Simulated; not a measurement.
Question: Name a neutral molecule of C, O, Sb and H with HOMO–LUMO gap (PBE/def2-TZVPP) between 4.30 and 4.60 eV and HOMO–LUMO gap (PBE0/def2-TZVPP) between 6.05 and 6.35 eV (PBE0-D4/def2-TZVP geometry).

Answer: `[CH3][Sb]([CH3])[OH]` (4.34 eV, 6.17 eV); `[CH3][SbH][OH]` (4.30 eV, 6.16 eV); `[CH3][SbH][CH2]O` (4.46 eV, 6.32 eV). Other molecules can fit too; these were computed, each in one conformer that needn't be the lowest.

Wall-clock time of a run on species here: PBE0-D4/def2-TZVP vibrational analysis, 84 s. It ran on 2 threads of Arm Neoverse V2. Shared host; development build.
